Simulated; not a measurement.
mer-ScBr3(THF)3 (C12H24Br3O3Sc), relaxed as a singlet with RKS r2SCAN-D4/def2-SVP, starting from the GFN2-xTB geometry. Force threshold 0.03 eV/Å.

Single mean-field runs in def2-SVP are fitted with def2-universal-jkfit.

Start:

```xyz
43

Br   -1.826   -1.018   -1.397
Br    1.523    1.109    1.719
Br   -1.701    2.598    0.084
C     1.458   -2.348    0.978
C     2.035   -3.606    0.341
C     2.644   -3.044   -0.941
C     1.601   -2.006   -1.336
C     1.801    2.300   -1.561
C     2.049    2.861   -2.954
C     0.641    2.825   -3.541
C     0.106    1.511   -2.984
C    -3.079   -0.582    1.801
C    -3.788   -0.357    3.130
C    -3.070    0.887    3.645
C    -1.635    0.600    3.227
O     1.066   -1.483   -0.106
O     0.756    1.310   -1.705
O    -1.716   -0.121    1.973
Sc   -0.363    0.429    0.130
H     0.578   -2.548    1.601
H     2.213   -1.828    1.581
H     2.763   -4.091    0.986
H     1.240   -4.313    0.102
H     3.599   -2.564   -0.727
H     2.785   -3.795   -1.714
H     2.019   -1.174   -1.911
H     0.783   -2.466   -1.906
H     2.676    1.813   -1.122
H     1.451    3.091   -0.883
H     2.473    3.861   -2.919
H     2.717    2.208   -3.519
H     0.052    3.660   -3.161
H     0.625    2.841   -4.628
H    -0.980    1.532   -2.839
H     0.363    0.662   -3.630
H    -3.051   -1.631    1.493
H    -3.554    0.013    1.008
H    -4.856   -0.211    2.997
H    -3.623   -1.200    3.803
H    -3.438    1.776    3.131
H    -3.162    1.028    4.718
H    -1.051    1.514    3.081
H    -1.124   -0.042    3.956
```

```tsv
step	energy (eV)	largest force component (eV/Å)	SCF passes
1	-249770.6706	0.594	19
2	-249770.9082	0.479	20
3	-249770.9444	0.213	21
4	-249770.9543	0.058	21
5	-249770.9595	0.074	20
6	-249770.9660	0.148	20
7	-249770.9705	0.140	18
8	-249770.9747	0.118	20
9	-249770.9796	0.134	19
10	-249770.9828	0.080	18
11	-249770.9851	0.106	20
12	-249770.9870	0.095	20
13	-249770.9912	0.088	19
14	-249770.9933	0.086	19
15	-249770.9949	0.104	20
16	-249770.9982	0.091	20
17	-249771.0025	0.077	18
18	-249771.0045	0.142	19
19	-249771.0065	0.095	22
20	-249771.0098	0.040	19
21	-249771.0124	0.071	19
22	-249771.0139	0.051	21
23	-249771.0160	0.020	19
24	-249771.0168	0.034	18
25	-249771.0172	0.018	20
```

Force components are those of the run's own axes.

End:

Cartesian coordinates in Å:
```
Br -2.1384 -0.3035 -1.6508
Br 1.2128 1.7677 1.6656
Br -1.9423 3.0938 0.0236
C 1.2339 -1.5583 1.1549
C 1.6111 -2.9608 0.7095
C 1.9570 -2.7323 -0.7624
C 0.8621 -1.7686 -1.1887
C 2.0938 1.7417 -1.6522
C 2.4469 2.1157 -3.0816
C 1.1987 2.8849 -3.5196
C 0.0839 2.0466 -2.9195
C -2.4540 -1.1609 1.6601
C -2.9214 -1.3402 3.0942
C -3.0867 0.1108 3.5510
C -1.8664 0.7767 2.9405
O 0.6032 -0.9611 -0.0092
O 0.6550 1.5278 -1.6774
O -1.6496 0.0509 1.6897
Sc -0.6040 0.9589 0.0080
H 0.5173 -1.5105 1.9888
H 2.1097 -0.9452 1.4244
H 2.4413 -3.3760 1.3005
H 0.7506 -3.6465 0.7975
H 2.9517 -2.2624 -0.8521
H 1.9583 -3.6528 -1.3653
H 1.1355 -1.0898 -2.0108
H -0.0743 -2.2793 -1.4667
H 2.5649 0.8184 -1.2811
H 2.3047 2.5503 -0.9339
H 3.3727 2.7084 -3.1356
H 2.5806 1.2125 -3.7022
H 1.1965 3.8963 -3.0793
H 1.1018 2.9841 -4.6110
H -0.8268 2.6041 -2.6568
H -0.1921 1.1815 -3.5450
H -1.8231 -1.9738 1.2691
H -3.2860 -1.0006 0.9558
H -3.8481 -1.9305 3.1548
H -2.1498 -1.8485 3.6981
H -4.0100 0.5429 3.1301
H -3.1193 0.2280 4.6444
H -1.9948 1.8391 2.6877
H -0.9570 0.6607 3.5529
```

By distances, no bond broke or formed. The bond that changes most is O18–Sc19, from 2.35 to 2.18 Å (atoms count from 1).

The force fell under the threshold at step 23, but the optimiser went on. No frequencies were taken in this run, so the end may be a saddle point.

It took 91 s on 4 threads of AMD EPYC 7R13 on a shared host and a share (37 GiB) of an NVIDIA H100 80GB HBM3, peak host memory 1 GiB.
